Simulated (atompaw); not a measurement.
## How hard is this radon (Rn) PAW (atompaw) potential?

* Element: Rn
* Generator: atompaw 4.2.0.5
* Type: PAW
* Functional: PBE
* Relativity: scalar-relativistic
* Frozen core: [Xe] 4f14 5d10
* Valence charge: 8
* Reference configuration: 6s2 6p5 (charge +1)
* Partial waves: 6s (bound); 6s channel at -0.65 Ry; 6p (bound); 6p channel at 0.9 Ry; 6d channel at 0.3 Ry; 6d channel at 2.5 Ry
* Local potential: troulliermartins scheme with l = 3 at 1 Ry, radius 1.55 bohr
* Core correction: smooth core density matched at 1.70 bohr
* Augmentation charge: besselshape compensation charge, radius 1.70 bohr; PAW radius 2.10 bohr; waves and projectors: bloechl

The pseudo-atom Hamiltonian at the reference potential is diagonalised in spherical Bessel functions j_l(qr) that vanish at 20 bohr, with q² up to the cutoff. All-electron valence levels (Ry): 6s -2.2624, 6p -1.1720.

Task: How do the lowest levels (Ry) of each channel move with the cutoff, and are there ghosts?

Result:

```csv
cutoff (Ry),s #1,s #2,p #1,p #2,d #1,d #2,f #1,f #2,Σ f·Δε (mRy)
8,-2.2498,-0.4186,-1.1680,-0.2387,-0.2787,-0.0832,-0.0566,0.0296,45.2
15,-2.2502,-0.4195,-1.1708,-0.2387,-0.2873,-0.0848,-0.0572,0.0272,30.5
30,-2.2548,-0.8902,-1.1714,-0.2396,-0.2899,-0.0853,-0.0580,0.0240,18.3
45,-3.9000,-2.2561,-1.5388,-1.1717,-0.6173,-0.2784,-0.0585,0.0221,14.3
70,-4.2115,-2.2615,-3.3664,-1.1719,-2.7221,-0.2862,-0.0587,0.0212,2.3
100,-4.4652,-2.2624,-3.4054,-1.1720,-2.8980,-0.2863,-0.0587,0.0211,0.1
400,-4.5093,-2.2624,-3.4318,-1.1720,-2.9009,-0.2863,-0.0587,0.0211,0.0
```

Result: ghost states, extra bound levels that the all-electron valence spectrum of the same l lacks: s at -61.4 eV, p at -46.7 eV, d at -39.5 eV (a true bound ghost makes a file unfit for plane-wave use); 10 mRy is reached at 55 Ry and 1 mRy at 80 Ry.

Time and hardware: the atompaw run behind this took 7.2 s of wall time on one thread (processor not recorded).
